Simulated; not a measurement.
# Which is lower?

Two relaxed structures of C₂H₅NSi, closed shell (PBE0-D4/def2-TZVP; forces vanish, vibrations not checked).

A:

```json
{"atom": "N1", "x (Å)": "-0.2282", "y (Å)": "1.3056", "z (Å)": "-1.0789"}
{"atom": "Si2", "x (Å)": "0.5339", "y (Å)": "0.2026", "z (Å)": "-0.0338"}
{"atom": "C3", "x (Å)": "-0.0323", "y (Å)": "-1.4698", "z (Å)": "0.2779"}
{"atom": "C4", "x (Å)": "-0.2764", "y (Å)": "-0.6501", "z (Å)": "1.3191"}
{"atom": "H5", "x (Å)": "0.2774", "y (Å)": "2.0383", "z (Å)": "-1.5444"}
{"atom": "H6", "x (Å)": "-1.2083", "y (Å)": "1.2925", "z (Å)": "-1.2997"}
{"atom": "H7", "x (Å)": "1.9615", "y (Å)": "0.5908", "z (Å)": "-0.0053"}
{"atom": "H8", "x (Å)": "-0.2578", "y (Å)": "-2.5149", "z (Å)": "0.0901"}
{"atom": "H9", "x (Å)": "-0.7699", "y (Å)": "-0.7949", "z (Å)": "2.2751"}
```

B:

```json
{"atom": "N1", "x (Å)": "-0.1816", "y (Å)": "1.3000", "z (Å)": "-1.3631"}
{"atom": "Si2", "x (Å)": "0.8892", "y (Å)": "0.7434", "z (Å)": "-0.1515"}
{"atom": "C3", "x (Å)": "0.0071", "y (Å)": "-0.4147", "z (Å)": "0.9549"}
{"atom": "C4", "x (Å)": "-0.5697", "y (Å)": "-1.1610", "z (Å)": "1.7070"}
{"atom": "H5", "x (Å)": "0.1716", "y (Å)": "1.5786", "z (Å)": "-2.2628"}
{"atom": "H6", "x (Å)": "-1.0402", "y (Å)": "1.7721", "z (Å)": "-1.1343"}
{"atom": "H7", "x (Å)": "2.0017", "y (Å)": "0.0459", "z (Å)": "-0.8417"}
{"atom": "H8", "x (Å)": "1.4633", "y (Å)": "1.7917", "z (Å)": "0.7368"}
{"atom": "H9", "x (Å)": "-1.0790", "y (Å)": "-1.8250", "z (Å)": "2.3673"}
```

Basis: def2-TZVPP; cores frozen in the correlated methods. B3LYP uses VWN-RPA correlation.

Problem. Which structure is lower at CCSD(T), and by how much? (To be estimated.)

Solution. Computed: B, by 0.260 eV (electronic energy, against the other). By their contacts, A is C₂H₅NSi (N[SiH]1C=C1) and B is C₂H₅NSi (C#C[SiH2]N).

Problem. Do the other methods give the same order? (Judge from chemistry; the calculation decides.)

Solution. Computed: Not all: PBE0-D4 gives the other order.

```
   method  E(B) − E(A) (eV)
   PBE-D4             0.000
r2SCAN-D4            -0.047
  PBE0-D4             0.037
 B3LYP-D4            -0.233
  wB97M-V            -0.118
       HF            -0.408
      MP2            -0.269
     CCSD            -0.272
  CCSD(T)            -0.260
```

T1 diagnostic: at most 0.012.

For scale, one of the runs: CCSD(T)/def2-TZVPP, 205 basis functions, launched by `dft run in.yaml --threads 2 --pin off --events-out ev --progress --plain --max-ram 4352MiB`. Hardware: 2 CPU threads of an Arm Neoverse V1, shared host. Wall time 75 s; peak host memory 2.6 GiB.
